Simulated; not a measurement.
Mn, configuration [Ar] 3d5 4s2. Method: scalar-relativistic Kohn-Sham, BLYP, spin-polarised, spherical densities, finite nucleus; open shells are filled with parallel spins first; Fermi nuclear charge, rms radius 3.7057 fm; computed with a radial shooting solver on a logarithmic mesh with Libxc functionals.

Normalised radial functions P(r) = r R(r), r in bohr:

r	3s down	3d up	4p up
0.002004	0.0563	0.0000	0.0001
0.002673	0.0735	0.0000	0.0003
0.003537	0.0947	0.0000	0.0004
0.004718	0.1219	0.0000	0.0007
0.006293	0.1552	0.0000	0.0013
0.008326	0.1937	0.0001	0.0021
0.0111	0.2385	0.0002	0.0036
0.01481	0.2857	0.0004	0.0061
0.0196	0.3280	0.0008	0.0100
0.02614	0.3572	0.0019	0.0163
0.03486	0.3556	0.0041	0.0259
0.04613	0.3043	0.0087	0.0392
0.06152	0.1796	0.0183	0.0573
0.0814	-0.0197	0.0365	0.0779
0.1086	-0.2830	0.0715	0.0978
0.1448	-0.5316	0.1327	0.1073
0.1916	-0.6388	0.2280	0.0944
0.2555	-0.4807	0.3691	0.0471
0.3408	-0.0119	0.5461	-0.0338
0.451	0.6007	0.7235	-0.1226
0.6015	1.0934	0.8607	-0.1800
0.8022	1.1877	0.8967	-0.1574
1.061	0.9078	0.8194	-0.0464
1.416	0.4917	0.6571	0.1283
1.888	0.1844	0.4628	0.3090
2.498	0.0468	0.2873	0.4380
3.332	0.0067	0.1490	0.4874
4.444	0.0005	0.0624	0.4450
5.88	0.0000	0.0204	0.3370
7.843	0.0000	0.0044	0.2023
10.46	0.0000	0.0006	0.0935
13.84	0.0000	0.0000	0.0327

3s down: eigenvalue -81.971 eV, 2 radial nodes at r = 0.0795, 0.343 bohr, <r> = 0.855 bohr, 90 % of the charge inside 1.28 bohr. 3d up: eigenvalue -7.879 eV, 0 radial nodes, <r> = 1.19 bohr, 90 % of the charge inside 2.09 bohr. 4p up (empty): eigenvalue -1.415 eV, 2 radial nodes at r = 0.305, 1.15 bohr, <r> = 4.50 bohr, 90 % of the charge inside 7.22 bohr.

Run time: the run behind this took 0.23 s of wall time on one thread (processor not recorded).
